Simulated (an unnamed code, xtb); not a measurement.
One start relaxed at several levels (xtb for GFN2-xTB, else the unnamed code in def2-TZVP; the unnamed code runs restricted): SiCCl4, start arrangement: trans-bent.

```xyz
6

Si    -0.2797    -0.5385    -0.6599
C      0.2982     0.6864     0.6295
Cl    -1.9855    -1.6098     0.0411
Cl     1.0889    -2.1676    -0.8068
Cl    -0.8456     2.0478     0.7522
Cl     1.7236     1.5817     0.0436
```
Charge 0, spin multiplicity 1.

Bonds are judged by distance (1.2 times the sum of covalent radii, 1.32 for bridging hydrogen, 1.5 where pieces are held stiffly; atoms across a flat four-ring of two O, N, S or halogen bridges, and doubly bridged s-block atoms, are not joined).

```
level        first stationary point  lowering from it (kcal/mol)                                                                                                                                final structure  point group  Cl–Si bonds (Å)  C–Cl bonds (Å)  C–Si bonds (Å)  lowest mode (cm⁻¹)  rough cost (core-s, shared machine)
-----------  ----------------------  ---------------------------  ---------------------------------------------------------------------------------------------------------------------------------------------  -----------  ---------------  --------------  --------------  ------------------  -----------------------------------
GFN2-xTB                    minimum                          0.0  network as at the start; three-dimensional, 5 bonds (1 C with 3 neighbours, 4 Cl with 1 neighbour, 1 Si with 3 neighbours) ClC(Cl)=[Si](Cl)Cl           Cs            1.988           1.744           1.790                  51                                    -
PBE0-D3(BJ)                 minimum                          0.0                                                                                                                                            [?]          [?]              [?]             [?]             [?]                  75                                  500
```

Question: Estimate the withheld PBE0-D3(BJ) entries.

Answer: 
- PBE0-D3(BJ), final structure: network as at the start; planar, 5 bonds (1 C with 3 neighbours, 4 Cl with 1 neighbour, 1 Si with 3 neighbours) ClC(Cl)=[Si](Cl)Cl
- PBE0-D3(BJ), point group: C2v
- PBE0-D3(BJ), Cl–Si bonds (Å): 2.005
- PBE0-D3(BJ), C–Cl bonds (Å): 1.718
- PBE0-D3(BJ), C–Si bonds (Å): 1.707
